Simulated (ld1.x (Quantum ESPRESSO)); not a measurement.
**LDA (PZ) TM dataset for europium, scalar-relativistic all-electron reference.**

ld1.x (Quantum ESPRESSO) 7.5 input, shortened:

```
&input
   title='Eu', zed=63., rel=1, dft='PZ', iswitch=3,
   config='[Xe] 4f7 5d0 6s0 6p0'
 /
 &inputp
   pseudotype=2, tm=.true., lloc=2,
   nlcc=.true., rcore=0.55
 /
4
5S  1  0   2.00   0.00  2.00  2.00  0.0
5P  2  1   6.00   0.00  2.00  2.00  0.0
4F  4  3   7.00   0.00  0.70  0.70  0.0
5D  3  2   0.00   0.00  2.10  2.10  0.0
 &test
   configts(1)='4f7 5s2 5p6 5d0 6s0 6p0'
 /
```

Results:

| Quantity | Value |
| --- | --- |
| Configuration tests | 5 of 9 tests not solved or not reliable; not counted: 4f6 5s2 5p6 5d1 6s2 6p0 (solver errors, printed error -1.4 eV); 4f6 5s2 5p6 5d0 6s2 6p0 (solver errors, printed error -1.8 eV) |

A Bessel basis up to 400 Ry misses an occupied level by 0.04 Ry, so cutoffs and ghosts were not judged.

Generation and tests took about 3.2 s on one core of a shared server CPU.
